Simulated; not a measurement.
Results of a calculation; reference values are marked as such.
Exchange energies: the exact (Fock) value of the Kohn-Sham orbitals and density-functional approximations, as 100 (|E| - |E exact|)/|E exact|, negative where the magnitude is too small. Species: Cf19+ [Xe] 4f14 5d10 6s1; Bi [Hg] 6p3; Rg [Rn] 5f14 6d10 7s1; Fr [Rn] 7s1. Code: a radial shooting solver on a logarithmic mesh with Libxc functionals. Model: non-relativistic Kohn-Sham, exchange-only B88, spin-polarised, spherical densities, point nucleus. Every spin shell is full or empty, so the densities are truly spherical. Functionals are evaluated on that one density, not self-consistently.

functional,Cf19+,Bi,Rg,Fr
exact (hartree),-463.296,-366.084,-586.847,-394.291
LDA,-3.63,-3.75,-3.29,-3.70
PW91,-0.03,+0.03,+0.01,0.00
PW86,-0.51,-0.42,-0.52,-0.46
OPTX,+2.05,+1.92,+2.24,+1.94
AM05,-3.44,-3.57,-3.15,-3.52
SCAN,-0.03,+0.04,-0.06,+0.01
MS2,-0.73,-0.68,-0.70,-0.71
Tao-Mo,-0.88,-0.85,-0.84,-0.87
TASK,-1.71,-1.80,-1.62,-1.79
MVS,+0.01,+0.06,+0.01,+0.03

Cost: 4 timed runs behind this needed 0.23 to 0.31 s of wall time each, on one thread (processor not recorded).
